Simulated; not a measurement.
Reaction (ligand exchange at the Si–N bond): `BN(C)[SiH3]` + `COB(O)O` → `COB(O)O[SiH3]` + `BNC`

Isolated molecules relaxed with PBE0-D4/def2-TZVP; ΔE leaves out vibrations. CCSD(T)/CBS adds triple-zeta CCSD(T) − MP2 to the extrapolated MP2 energy (def2 sets, frozen cores). Functionals use def2-TZVPP. One conformer a species, not always the lowest.

Q: Is it downhill or uphill in electronic energy at CCSD(T)/CBS, and by how much? (An estimate is asked.)

A: the program gave: Downhill: ΔE = -9.7 kcal/mol.

Q: What do these levels give: r2SCAN-D4, PBE, r2SCAN, MP2/def2-TZVPP, CCSD/def2-TZVPP, SCS-MP2/def2-QZVPP? (Estimate.)

A: the program gave: r2SCAN-D4 -10.6, PBE -9.7, r2SCAN -10.6, MP2/def2-TZVPP -9.1, CCSD/def2-TZVPP -10.0, SCS-MP2/def2-QZVPP -10.0 kcal/mol.

Largest T1 diagnostic among the species: 0.012.

In def2-TZVPP, CCSD(T) changes the Hartree–Fock value by +3.1 kcal/mol (the triples alone add +0.4 kcal/mol) and MP2 changes it by +3.6 kcal/mol. The D4 term adds +0.8 kcal/mol with B3LYP and +0.4 kcal/mol with PBE0; it sums over pairs of atoms, weighted by their polarisabilities, and B3LYP, whose exchange is more repulsive, gets the larger term.

B3LYP here is the variant with VWN-RPA as its local correlation; programs differ in this.

Wall-clock times of runs on species here (9 to 13 atoms): PBE0-D4/def2-TZVPP single point (4 runs), 0.85 to 4.9 s each on 2 to 4 threads, plus one NVIDIA H100 GPU for one of the runs; PBE0-D4/def2-TZVP vibrational analysis (3 runs), 28 s to 3.8 min each on 2 to 4 threads. They ran on AMD EPYC 7R13 or Arm Neoverse V2 (where recorded). Some hosts and some GPUs were shared with other jobs. The program was a development build.
